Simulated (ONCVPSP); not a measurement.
## Before and after: ONCV potential for thorium

```
Element                 : Th
Generator               : ONCVPSP 4.0.1
Type                    : optimised norm-conserving Vanderbilt (ONCV)
Functional              : PBE
Relativity              : fully relativistic
Frozen core             : [Xe] 4f14
Valence charge          : 22
Reference configuration : 5d10 6s2 6p6 6d2 7s2
Partial waves           : 6s+7s: rc 2.45 bohr, ncon 3, nbas 7, qcut 6 1/bohr, 2 projectors; 6p: rc 2.55 bohr, ncon 4, nbas 7, qcut 6.5 1/bohr, 2 projectors, debl 2.7 Ha; 5d+6d: rc 1.55 bohr, ncon 3, nbas 8, qcut 11.7 1/bohr, 2 projectors; f scattering state at 0.02 Ha: rc 2.70 bohr, ncon 4, nbas 7, qcut 4.5 1/bohr, 1 projector
Local potential         : polynomial inside 1.40 bohr (lpopt 1, dvloc0 3 Ha)
Core correction         : Teter function, fcfact 4.5, rcfact 1.1
```

Open shells are filled in proportion to 2j + 1.

In the f channel the program set the typed energies aside and used -0.125 Ha (j = l + 1/2; the other j can differ).

Change: all radii but the core radius scaled by about 1.07 (s 2.62, p 2.72, d 1.66, f 2.88 bohr); local potential polynomial inside 1.50 bohr (lpopt 1, dvloc0 3 Ha).

Cutoffs: the cutoffs (Ha) at which the residual kinetic energy of the hardest occupied pseudo-wave falls to 1 and 0.1 mHa per electron; they do not see the model core or the augmentation charge, which bear on the density cutoff. Errors are all-electron minus pseudo energies relative to the spin-unpolarised reference configuration.

Question: What does the change do?

Answer: The potential gets neither clearly harder nor softer (41 Ha and 48 Ha → 40 Ha and 47 Ha); the lowest positive-energy flag moves from s at 32.0 eV to s at 60.6 eV; of the 4 tests that both files solve, the error grows in 2 and shrinks in 0 by more than 15 % and 0.3 meV (median size 0.7 → 1.1 meV); neither file shows a bound ghost.

| quantity | base | changed |
| --- | --- | --- |
| cutoff, loose | 41 Ha | 40 Ha |
| cutoff, tight | 48 Ha | 47 Ha |
| loose cutoff by channel | s 11 Ha, p 12 Ha, d 41 Ha | s 11 Ha, p 12 Ha, d 40 Ha |
| bound ghosts | none | none |
| GHOST(+) flags under 300 eV | s at 32.0 eV, p3/2 at 134.9 eV | s at 60.6 eV |
| error for 5d10 6s2 6p6 6d2 7s1, meV [ΔE 6.89 eV] | -0.2 | -0.3 |
| error for 5d10 6s2 6p6 6d2 7s0, meV [ΔE 19.07 eV] | -1.5 | -2.0 |
| error for 5d10 6s2 6p6 6d1 7s0, meV [ΔE 37.84 eV] | -1.1 | -2.0 |
| error for 5d10 6s2 6p6 6d1 7s2, meV [ΔE 6.19 eV] | 0.0 | -0.1 |
| rms error of d²Exc/dni dnj with the model core, mHa | 4.01 | 3.99 |

Run times: of two timed runs behind this, the shorter took 8.2 s of wall time and the longer 9.6 s, on one thread (processor not recorded).
